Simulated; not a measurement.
The structure below was handed to an optimiser as a first guess. Ge(CH3)4, start shape: trigonal monopyramidal.

```xyz
17

Ge     0.0000     0.0000    -0.5251
C      0.0000     0.0000     1.4338
H     -1.0275     0.0000     1.7976
H      0.5137    -0.8898     1.7976
H      0.5137     0.8898     1.7976
C      1.9589     0.0000    -0.5251
H      2.3228     0.0000     0.5023
H      2.3228    -0.8898    -1.0389
H      2.3228     0.8898    -1.0389
C     -0.9795     1.6965    -0.5251
H     -1.1614     2.0116    -1.5526
H     -1.9320     1.5667    -0.0114
H     -0.3908     2.4565    -0.0114
C     -0.9795    -1.6965    -0.5251
H     -1.1614    -2.0116    -1.5526
H     -0.3908    -2.4565    -0.0114
H     -1.9320    -1.5667    -0.0114
```
Charge 0, spin multiplicity 1.

Method: PBE0/def2-TZVP, restricted.

After 7 energy evaluations the energy has fallen by 29.1 kcal/mol and the intended bonds are there, in a shape that is tetrahedral. The end point (about C3v, with one methyl group eclipsed and three staggered): first-order saddle, 125i cm⁻¹. The lowest imaginary mode moves mainly H7, H8, H9.
Displaced along the imaginary mode, the structure relaxes by a further 0.93 kcal/mol and now the bonds are those of the previous point, in a shape that is tetrahedral (now against before: another conformation, C–Ge–C–H torsions 60° against 0/60°). The end point (Td): minimum.

Final geometry:
Distances (Å): Ge1–C2 1.961, Ge1–C6 1.961, Ge1–C10 1.961, Ge1–C14 1.961, C2–H3 1.092, C2–H4 1.092, C2–H5 1.092, C6–H7 1.092, C6–H8 1.092, C6–H9 1.092, C10–H11 1.092, C10–H12 1.092, C10–H13 1.092, C14–H15 1.092, C14–H16 1.092, C14–H17 1.092; angles (°): C2–Ge1–C6 109.5, C2–Ge1–C10 109.5, C2–Ge1–C14 109.5, C6–Ge1–C10 109.5, C6–Ge1–C14 109.5, C10–Ge1–C14 109.5, Ge1–C2–H3 110.7, Ge1–C2–H4 110.7, Ge1–C2–H5 110.7, H3–C2–H4 108.2, H3–C2–H5 108.2, H4–C2–H5 108.2, Ge1–C6–H7 110.7, Ge1–C6–H8 110.7, Ge1–C6–H9 110.7, H7–C6–H8 108.2, H7–C6–H9 108.2, H8–C6–H9 108.2, Ge1–C10–H11 110.7, Ge1–C10–H12 110.7, Ge1–C10–H13 110.7, H11–C10–H12 108.2, H11–C10–H13 108.2, H12–C10–H13 108.2, Ge1–C14–H15 110.7, Ge1–C14–H16 110.7, Ge1–C14–H17 110.7, H15–C14–H16 108.2, H15–C14–H17 108.2, H16–C14–H17 108.2.

Bonds are judged by distance (1.2 times the sum of covalent radii, 1.32 for bridging hydrogen, 1.5 where pieces are held stiffly; atoms across a flat four-ring of two O, N, S or halogen bridges, and doubly bridged s-block atoms, are not joined).
